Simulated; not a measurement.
Results of a calculation; reference values are marked as such.
Question: These are the eigenvalues of the occupied orbitals of an atom or ion with whole-number occupations (eV). Code: a radial shooting solver on a logarithmic mesh with Libxc functionals. Model: scalar-relativistic Kohn-Sham, LB94 model potential, spin-polarised, spherical densities, finite nucleus; Fermi nuclear charge, rms radius of each element as measured or else 0.836 A^(1/3) + 0.57 fm.

orbital  eigenvalue
1s down   -145887.0
1s up     -145886.9
2s up     -30552.97
2s down   -30552.53
2p up     -25132.18
2p down   -25131.80
3s up     -10026.69
3s down   -10026.11
3p up     -8540.898
3p down   -8540.440
3d up     -7433.222
3d down   -7432.233
4s up     -4482.854
4s down   -4480.749
4p up     -3955.929
4p down   -3953.633
4d up     -3520.322
4d down   -3518.163

Which element is it, and in what charge state? The configuration may be excited. Open shells, if any, are filled with parallel spins first.

Answer: Z = 100, fermium, charge +55: Fm55+ in [Kr] 4d9. The list shows which subshells hold electrons but not how many an open one holds; the 1s level, -5361.2 hartree, gives Z - s = 103.5 by -(Z - s)^2/2, which with screening and relativity narrows Z to a few neighbours, and the depths of the outer levels then fix element, charge and occupations together.

Cost: the run behind this took 0.2 s (wall time) on one thread (processor not recorded).
